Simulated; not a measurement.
Values are calculated unless marked as measured or tabulated.
Bh XCIII, configuration [Ne] 3s2 3p3.

Code: a radial shooting solver on a logarithmic mesh with Libxc functionals. Model: scalar-relativistic Kohn-Sham, PBEsol, spin-unpolarised, spherical densities, point nucleus.

Energy parts (hartree):
total: -29064.5555
kinetic: 40590.4222
electron-nucleus: -71347.1826
Hartree: 1956.0564
exchange-correlation: -263.8515

Orbitals (lengths in bohr, moments of r in powers of bohr; r(90%) holds 90 % of the orbital's charge):
orbital  occ.  eigenvalue (hartree)  r(90%)
1s          2             -6629.765  0.0201
2s          2             -1591.853  0.0698
2p          6             -1305.405  0.0715
3s          2             -631.4062   0.161
3p          3             -550.1184   0.172
3d          0             -507.0990   0.158
4s          0             -331.3341   0.295
4p          0             -298.9046   0.314

The highest occupied level is 3p at -14969.5 eV. The density falls to 0.001 e/bohr^3 at r = 0.38 bohr.

Cost: the calculation behind this needed 0.11 s (wall time) on one thread (processor not recorded).
